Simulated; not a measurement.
Reactions of C$_{2}$H$_{8}$SeSi (`CC([SiH3])[SeH]`).

Isolated molecules relaxed with PBE0-D4/def2-TZVP; ΔE leaves out vibrations. CCSD(T)/CBS is the MP2 limit (def2-TZVPP, def2-QZVPP) plus CCSD(T) − MP2 in def2-TZVPP, frozen cores. This one scheme is used for every species. Functionals use def2-TZVPP. def2 core potentials past Kr. For Ga, Sb, Se outer-core shells are correlated without core-valence functions, which leaves a few kJ/mol of doubt a bond. Scalar relativity is left out up to krypton. One conformer a species, not always the lowest.

| reaction | CCSD(T)/CBS(def2) (kJ/mol) |
| --- | --- |
| `CC([SiH3])[SeH]` + `[OH][Al]([OH])[F]` → `[OH][Al]([F])[O][SiH3]` + `CC[SeH]` | ? |
| `CC([SiH3])[SeH]` + `[OH][Ga]([OH])[Cl]` → `[OH][Ga]([Cl])[O][SiH3]` + `CC[SeH]` | -104 |
| `CC([SiH3])[SeH]` + `[OH][SbH][SiH3]` → `[OH][SbH][SiH2][SeH]` + `CC[SiH3]` | -110 |
| `CC([SiH3])[SeH]` + NH₃ → `CC(N)[SeH]` + SiH₄ | 64 |
| `CC([SiH3])[SeH]` → `CC[SeH]` + `[SiH2]` | 230 |
| `CC([SiH3])[SeH]` → `C[Se]C[SiH3]` | -1 |
| `CC([SiH3])[SeH]` + `OCCO` → `OCC[SiH3]` + `CC(O)[SeH]` | ? |
| `CC([SiH3])[SeH]` → `CC[Se][SiH3]` | -66 |
| `CC([SiH3])[SeH]` + `[BH2][AlH][OH]` → `[BH2][AlH][O][SiH3]` + `CC[SeH]` | ? |
| `CC([SiH3])[SeH]` + `C=[N][AlH2]` → `[AlH2]/[N]=C\[SeH]` + `CC[SiH3]` | -31 |

(1) Fill in the missing values. (Estimate.)

Largest T1 diagnostic: 0.015, for `C=[N][AlH2]`.

Results:

(1) The calculation gave: `CC([SiH3])[SeH]` + `[OH][Al]([OH])[F]` → `[OH][Al]([F])[O][SiH3]` + `CC[SeH]`: -113.1 kJ/mol; `CC([SiH3])[SeH]` + `OCCO` → `OCC[SiH3]` + `CC(O)[SeH]`: +5.7 kJ/mol; `CC([SiH3])[SeH]` + `[BH2][AlH][OH]` → `[BH2][AlH][O][SiH3]` + `CC[SeH]`: -112.8 kJ/mol.

Wall times of runs on species here (3 to 12 atoms): PBE0-D4/def2-TZVPP single point (22 runs), 0.25 to 6.5 s each; PBE0-D4/def2-TZVP vibrational analysis (19 runs), 0.9 s to 3.2 min each. They ran on 2 to 4 threads of various AMD EPYC, Arm Neoverse and Intel Xeon processors (where recorded). Some hosts were shared, so the times are rough. The program was a development build.
